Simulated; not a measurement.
The curium ion Cm82+, 14 electrons, occupied as [Ne] 3s2 3p2.

Calculated with a radial shooting solver on a logarithmic mesh with Libxc functionals: Dirac Kohn-Sham, exchange-only PBE, spin-unpolarised, spherical densities, finite nucleus; open shells fill j = l - 1/2 first; Fermi nuclear charge, rms radius 5.8153 fm.

Energy parts (eV):
total: -599593.56
kinetic: 803476.69
electron-nucleus: -1440593.84
Hartree: 43739.19
exchange: -6215.60

Orbitals (lengths in bohr, moments of r in powers of bohr; <r^-3> diverges for s and p1/2; r(90%) holds 90 % of the orbital's charge):
orbital  occ.  eigenvalue (eV)  <r^-3>  r(90%)
1s1/2       2        -136463.4       -  0.0238
2s1/2       2        -32129.01       -  0.0830
2p1/2       2        -31429.00       -  0.0715
2p3/2       4        -26581.55   42440  0.0852
3s1/2       2        -12951.01       -   0.190
3p1/2       2        -12695.11       -   0.181
3p3/2       0        -11368.04   12840   0.202

The highest occupied level is 3p1/2 at -12695.1 eV. The electron density at the nucleus is 8.636e+06 e/bohr^3. For comparison, the ionisation energy in NIST's Atomic Spectra Database is 12740 eV (theoretical). In exact Kohn-Sham theory the highest level is minus the ionisation energy, but local and semilocal functionals leave it too shallow, through self-interaction and a potential that decays too fast; potentials with the right tail come closer. Summed over all electrons, <r^2> = 0.09706 bohr^2, which gives a Langevin (diamagnetic) susceptibility term of -0.0769 x 10^-6 cm^3/mol.

Beside tabulated values, note that spin-unpolarised runs miss the spin-polarisation part of the exchange energy of open shells.

The run behind this took 0.04 s of wall time on one thread (processor not recorded).
